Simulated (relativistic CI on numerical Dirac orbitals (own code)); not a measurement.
Calculated levels, Rn⁵⁹⁺

These numbers are calculated, not measured: Dirac-Coulomb-Breit CI, separate exchange-only KLI orbitals for each configuration, model QED (radiative potential, 1s self-energy scaled to tabulated hydrogen-like ionisation energies), unscaled Slater integrals (own radial code, finite nucleus).

Configurations in the expansion (outside the closed core [Ne]): 3s²3p⁶3d⁹, 3s²3p⁵3d¹⁰, 3s3p⁶3d¹⁰, 3s²3p⁶3d⁸4s, 3s²3p⁶3d⁸4p, 3s²3p⁴3d¹⁰4s, 3s²3p⁶3d⁸4d, 3s²3p⁴3d¹⁰4p, 3s²3p⁵3d⁹4s, 3s²3p⁶3d⁸4f, 3s²3p⁴3d¹⁰4d, 3s²3p⁵3d⁹4p, 3s3p⁵3d¹⁰4s, 3s²3p⁶3d⁷4s², 3s3p⁵3d¹⁰4p, 3s²3p⁵3d⁹4d, 3s²3p⁶3d⁷4s4p, 3s3p⁶3d⁹4s, 3s3p⁵3d¹⁰4d, 3s²3p⁵3d⁹4f, 3s²3p⁶3d⁸5s, 3p⁶3d¹⁰4s, 3s²3p⁶3d⁷4p², 3s²3p⁶3d⁷4s4d, 3s²3p⁶3d⁸5p, 3s3p⁶3d⁹4p, 3s²3p⁵3d⁸4s², 3p⁶3d¹⁰4p, 3s²3p⁶3d⁷4p4d, 3s²3p⁶3d⁸5d, 3s²3p⁶3d⁸5f, 3s²3p⁵3d⁸4s4p, 3s²3p⁶3d⁸5g, 3p⁶3d¹⁰4d, 3s3p⁶3d⁹4d, 3s²3p⁶3d⁷4d². Levels of other configurations are missing.

The lowest level is 3s²3p⁶3d⁹ ²D5/2, with 100 % of that term; Hund's rules for 3s²3p⁶3d⁹ give ²D with J = 5/2, in agreement.

```tsv
No.	Configuration	Term	J	E (eV)	%	Next component (%)	Lifetime (s)
1	3s²3p⁶3d⁹	²D	5/2	0.00	100		
2	3s²3p⁶3d⁹	²D	3/2	137.72	100		4.59e-08
3	3s²3p⁵3d¹⁰	²P°	3/2	609.60	100		3.53e-13
4	3s²3p⁵3d¹⁰	²P°	1/2	1267.21	100		5.71e-14
5	3s3p⁶3d¹⁰	²S	1/2	1573.21	100		6.39e-14
6	3d⁸(3F)4s	⁴F	9/2	2351.94	85	15 ²G	3.42e-10
7	3d⁸(3F)4s	²F	7/2	2355.72	62	22 ⁴F	2.67e-11
8	3d⁸(1D)4s	²D	5/2	2363.93	48	44 ⁴P	7.53e-11
9	3d⁸(1D)4s	²D	3/2	2365.84	49	34 ²P	2.68e-11
10	3d⁸(1S)4s	²S	1/2	2389.69	53	32 ⁴P	2.07e-11
11	3d⁸(3F)4p	⁴D°	7/2	2477.80	46	25 ²F°	1.10e-11
12	3d⁸(3F)4p	²G°	9/2	2479.64	41	26 ⁴G°	1.58e-11
13	3d⁸(3F)4s	⁴F	7/2	2488.89	75	25 ²F	6.92e-11
14	3d⁸(1D)4p	²P°	3/2	2489.28	30	30 ²D°	1.59e-11
15	3d⁸(3F)4s	⁴F	5/2	2489.93	63	35 ²F	4.95e-11
16	3d⁸(1D)4p	²F°	5/2	2490.25	40	30 ²D°	1.52e-11
17	3d⁸(3P)4s	⁴P	5/2	2500.70	49	24 ²F	5.64e-11
18	3d⁸(3P)4s	⁴P	3/2	2501.71	29	27 ⁴F	4.92e-11
19	3d⁸(1G)4s	²G	9/2	2506.59	85	15 ⁴F	5.74e-11
20	3d⁸(3P)4s	⁴P	3/2	2507.36	62	34 ²P	4.60e-11
21	3d⁸(1G)4s	²G	7/2	2507.51	84	14 ²F	4.13e-11
22	3d⁸(3P)4s	²P	1/2	2509.85	67	33 ⁴P	2.37e-11
23	3d⁸(1S)4p	²P°	1/2	2514.77	64	26 ⁴D°	8.94e-12
24	3d⁸(3F)4p	⁴G°	7/2	2614.73	55	19 ²G°	6.10e-13
25	3d⁸(3F)4p	⁴F°	5/2	2615.64	39	29 ⁴D°	1.31e-13
26	3s²3p⁶3d⁸4p	²D°	3/2	2626.11	25	23 ⁴D°	3.26e-13
27	3d⁸(3P)4p	²D°	5/2	2627.97	27	25 ²F°	1.01e-13
28	3d⁸(3P)4p	⁴P°	1/2	2631.40	53	28 ⁴D°	1.62e-11
29	3d⁸(1G)4p	²H°	9/2	2631.81	64	27 ²G°	1.59e-11
30	3d⁸(3F)4s	⁴F	3/2	2632.98	62	32 ²D	9.57e-11
31	3d⁸(3F)4s	²F	5/2	2634.55	37	31 ²D	3.61e-11
32	3d⁸(1G)4p	²F°	7/2	2634.67	54	33 ²G°	5.80e-14
33	3d⁸(3P)4p	⁴D°	3/2	2635.91	43	30 ²P°	6.89e-14
34	3d⁸(1S)4s	²S	1/2	2663.70	46	35 ⁴P	2.70e-11
35	3d⁸(3F)4p	⁴G°	11/2	2711.10	84	16 ²H°	6.30e-13
36	3d⁸(3F)4p	⁴F°	9/2	2715.02	58	38 ²G°	6.30e-13
37	3d⁸(3F)4p	²F°	7/2	2715.44	55	32 ⁴D°	6.61e-14
38	3d⁸(3F)4p	²D°	5/2	2715.55	60	20 ²F°	5.12e-14
39	3d⁸(1D)4p	²D°	5/2	2723.27	56	25 ⁴P°	5.68e-14
40	3d⁸(1D)4p	²F°	7/2	2726.69	48	42 ⁴D°	4.43e-13
41	3d⁸(1D)4p	²P°	1/2	2727.30	60	25 ²S°	6.39e-13
42	3d⁸(3P)4p	²P°	3/2	2728.29	52	27 ²D°	4.25e-14
43	3d⁸(1S)4p	²P°	3/2	2751.15	53	16 ²D°	2.02e-13
44	3d⁸(3F)4p	⁴G°	5/2	2758.50	46	37 ²F°	2.27e-13
45	3d⁸(3F)4p	²D°	3/2	2764.25	40	30 ⁴F°	3.79e-14
46	3d⁸(1S)4p	²P°	1/2	2790.52	57	31 ⁴D°	7.71e-14
47	3d⁸(3F)4p	⁴G°	9/2	2848.24	68	25 ²G°	6.32e-13
48	3d⁸(3F)4p	⁴D°	5/2	2848.95	45	35 ²F°	2.58e-13
49	3d⁸(3F)4p	⁴F°	7/2	2850.37	57	18 ²G°	3.85e-13
50	3d⁸(3F)4p	⁴D°	3/2	2850.72	48	44 ²D°	5.95e-14
51	3d⁸(3P)4p	⁴P°	5/2	2859.11	45	21 ²D°	2.06e-13
52	3d⁸(3P)4p	⁴D°	7/2	2860.48	45	26 ²G°	5.08e-13
53	3d⁸(3P)4p	²P°	3/2	2862.62	34	34 ²D°	5.76e-14
54	3d⁸(3P)4p	²P°	1/2	2863.46	39	33 ⁴D°	6.57e-14
55	3d⁸(1G)4p	²H°	11/2	2863.88	84	16 ⁴G°	6.37e-13
56	3d⁸(1G)4p	²F°	5/2	2865.61	81	14 ²D°	3.92e-14
57	3d⁸(3P)4p	²P°	1/2	2868.62	44	26 ⁴P°	7.18e-14
58	3d⁸(3P)4p	⁴D°	5/2	2868.94	57	32 ²D°	5.78e-13
59	3d⁸(1G)4p	²G°	7/2	2869.19	48	39 ²F°	4.34e-13
60	3d⁸(3P)4p	⁴S°	3/2	2871.76	40	33 ²D°	4.59e-13
61	3d⁸(1G)4p	²G°	9/2	2871.92	69	21 ²H°	6.07e-13
62	3d⁸(3F)4d	⁴P	5/2	2889.81	38	29 ⁴D	5.03e-13
63	3d⁸(3F)4d	⁴D	7/2	2893.70	32	31 ⁴F	4.70e-13
64	3d⁸(3F)4d	²H	11/2	2894.57	46	30 ⁴H	4.32e-13
65	3d⁸(3F)4d	⁴G	9/2	2897.49	32	30 ²G	4.32e-13
66	3d⁸(1D)4d	²D	3/2	2902.76	48	23 ⁴D	4.89e-13
67	3d⁸(1D)4d	²F	5/2	2904.12	40	19 ²D	4.57e-13
68	3d⁸(1D)4d	²G	7/2	2908.46	42	27 ²F	4.23e-13
69	3d⁸(1D)4d	²P	1/2	2909.90	36	34 ⁴P	4.32e-13
70	3d⁸(1S)4d	²D	3/2	2932.03	57	23 ⁴F	4.37e-13
```

Energies count from the lowest computed level; ° marks odd parity; lifetimes are radiative, by E1, M1, E2, M2 decay to levels of this space only. Percentages are summed over parent terms; the parents shown are those of the largest component, closed shells are left out there.

The mean weight of the leading LS term, summed over parents, in these 70 levels is 55 %, and that of the leading jj configuration (from the same eigenvectors) 99 %, so jj coupling describes them better and the LS labels are nominal.

At this charge energies of transitions that change n are usually good to better than 1 %, and those within a shell (Δn = 0) to a few per cent.

LS names give the leading component of a level, which can be under half, so a name can repeat, a term be missing and a line seem to break the LS rules.

Timing: the calculation behind this took 3.4 s of wall time on one thread (processor not recorded).
